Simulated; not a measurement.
Am3+, configuration [Rn] 5f6 (the NIST ground configuration). Method: Dirac Kohn-Sham, PBE, spin-unpolarised, spherical densities, point nucleus; open shells fill j = l - 1/2 first; computed with a radial shooting solver on a logarithmic mesh with Libxc functionals.

Radial electron density D(r) = 4 pi r^2 rho(r):

```
   r/bohr * D(r) (the largest magnitude, 184, reaches the edge; | marks zero)
 0.002072 |                  *
 0.002412 |                      *
 0.002831 |                         *
 0.003295 |                             *
 0.003836 |                                *
 0.004466 |                                    *
 0.005199 |                                       *
 0.006053 |                                          *
 0.007047 |                                           *
 0.008203 |                                            *
  0.00955 |                                           *
  0.01112 |                                          *
  0.01294 |                                        *
  0.01507 |                                       *
  0.01754 |                                      *
  0.02042 |                                       *
  0.02377 |                                          *
  0.02768 |                                               *
  0.03222 |                                                   *
  0.03751 |                                                      *
  0.04367 |                                                      *
  0.05083 |                                                   *
  0.05918 |                                              *
  0.06945 |                                            *
  0.08085 |                                             *
  0.09412 |                                                  *
   0.1096 |                                                     *
   0.1276 |                                                   *
   0.1485 |                                            *
   0.1729 |                                    *
   0.2013 |                                 *
   0.2343 |                                    *
   0.2727 |                                       *
   0.3175 |                                    *
   0.3696 |                           *
   0.4303 |                   *
    0.501 |              *
   0.5832 |            *
    0.679 |           *
   0.7904 |          *
   0.9202 |       *
    1.071 |     *
    1.247 |    *
    1.452 |   *
    1.704 | *
    1.983 | *
    2.309 |*
    2.688 *
    3.129 *
    3.643 *
    4.241 *
    4.937 *
    5.748 *
```

D(r) has 4 maxima, at r = 0.00827, 0.0403, 0.112, 0.277 bohr, and minima at 0.0173, 0.0706, 0.198 bohr, inside which lie 2.09, 10.83, 30.15 electrons.

Run time: the calculation behind this took 0.19 s of wall time on one thread (processor not recorded).
